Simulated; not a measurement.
The same redistribution along the group B, Al, Ga, In.

Isolated molecules relaxed with PBE0-D4/def2-TZVP; ΔE leaves out vibrations. CCSD(T)/CBS is the MP2 limit (def2-TZVPP, def2-QZVPP) plus CCSD(T) − MP2 in def2-TZVPP, frozen cores. Elements past krypton have def2 core potentials. For Ga, In, Se outer-core shells are correlated without core-valence functions, which leaves a few kJ/mol of doubt a bond. Scalar relativity is left out up to krypton. One conformer a species, not always the lowest.

Q: Order these by ΔE at CCSD(T)/CBS, lowest first. (An estimate is asked.)
A. `[F][In]([F])[SiH3]` + `ClC[SiH2][SeH]` → `[F][In]([F])[SeH]` + `[SiH3][SiH2]CCl`
B. `[F][Ga]([F])[SiH3]` + `ClC[SiH2][SeH]` → `[F][Ga]([F])[SeH]` + `[SiH3][SiH2]CCl`
C. `[F][Al]([F])[SiH3]` + `ClC[SiH2][SeH]` → `[F][Al]([F])[SeH]` + `[SiH3][SiH2]CCl`
D. `FB(F)[SiH3]` + `ClC[SiH2][SeH]` → `FB(F)[SeH]` + `[SiH3][SiH2]CCl`

A: C (-38.3 kJ/mol), D (-7.2 kJ/mol), B (+3.0 kJ/mol), A (+13.3 kJ/mol).

Largest T1 diagnostic: 0.016, for `[F][In]([F])[SiH3]`.

Wall times of runs on species here: PBE0-D4/def2-TZVP vibrational analysis (8 runs), 49 s to 2.5 min each. They ran on 2 to 4 threads of AMD EPYC 7R13 or Arm Neoverse N1 (where recorded). Some shared hosts; development build.
